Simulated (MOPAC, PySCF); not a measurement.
C$_{2}$H$_{3}$NS, SMILES `CSC#N`, neutral singlet in the gas phase. 

Cartesian coordinates (Å):
```xyz
7

C     -0.9616     0.1674    -0.0007
S      0.3038    -0.7341    -0.9616
C      1.6755    -0.3391    -0.0656
N      2.6504    -0.0864     0.5317
H     -0.7522     1.2422    -0.0101
H     -1.0071    -0.2171     1.0235
H     -1.9088    -0.0329    -0.5172
```
Charge 0, spin multiplicity 1.

All levels are single points at this geometry (PBE-D3(BJ)/def2-TZVP); Pople sets use spherical d functions. Orbital energies aren't observables, and empty levels follow the basis.

```csv
level,HOMO (eV),LUMO (eV),gap (eV),dipole (D),"vertical IE, Delta-SCF (eV)"
PBE-D3(BJ)/def2-TZVP in PySCF,-6.45,-1.94,4.50,4.24,–
B3LYP/6-311+G** in PySCF,-7.49,-1.24,6.25,4.34,–
B3LYP/6-31G* in PySCF,-7.24,-0.76,6.48,4.04,9.84
M06-2X/6-31G* in PySCF,-8.66,0.43,9.10,4.02,–
HF/6-31G* in PySCF,-10.36,3.37,13.73,4.23,–
AM1 in MOPAC,-9.35,-0.14,9.21,3.00,–
```
